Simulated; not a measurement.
## Which method gave which barrier?

Saddle point of CH7AlSSi, singlet (CH₇AlSSi ([CH3][Al]([SiH3])[SH]) → CH₃AlS ([CH3][Al][S]) + SiH₄; bonds formed: Si2–H4; bonds broken: Al1–Si2, S3–H4), PBE0-D4/def2-TZVP structure:

Al1  (-0.653, -0.390, -0.836)
Si2  (0.196, -0.429, 1.727)
S3  (-2.045, -1.910, -0.757)
H4  (-0.963, -1.271, 0.641)
C5  (0.374, 1.021, -1.675)
H6  (1.656, -0.621, 1.497)
H7  (-0.234, -1.298, 2.852)
H8  (-0.060, 0.994, 2.087)
H9  (0.167, 1.988, -1.208)
H10  (0.114, 1.086, -2.735)
H11  (1.447, 0.830, -1.593)
(Å)

Computed with an electronic-structure code (basis: def2-TZVPP, with def2-QZVPP for the basis limit); correlated methods freeze the cores. Extrapolation: Hartree–Fock as exp(−7.88 √X), correlation as X^−2.97. Four methods, as single points on the PBE0-D4 structures, gave these electronic barriers from the start structure: 150.4, 172.9, 191.0, 248.1 kJ/mol.

The methods were, in alphabetical order, CCSD(T), HF, PBE-D4, PBE0-D4. Which gave which? (Judge from chemistry; the calculation decides.)

The calculation gives: PBE-D4 150.4; PBE0-D4 172.9; CCSD(T) 191.0; HF 248.1 kJ/mol. For comparison, CCSD(T) at an estimated basis limit (MP2 extrapolated from triple and quadruple zeta, plus CCSD(T) − MP2 in triple zeta) gives 185.5 kJ/mol.

No T1 diagnostic of these runs exceeds 0.018.

Labels in which every atom is bracketed show which atoms are joined, not bond orders.

For scale, one of the runs: CCSD(T)/def2-TZVPP, 255 basis functions, launched by `dft run in.yaml --threads 4 --pin off --events-out ev --progress --plain --max-ram 9574MiB`. Hardware: 4 CPU threads of an Arm Neoverse V1, shared host. Wall time 90 s; peak host memory 5 GiB.
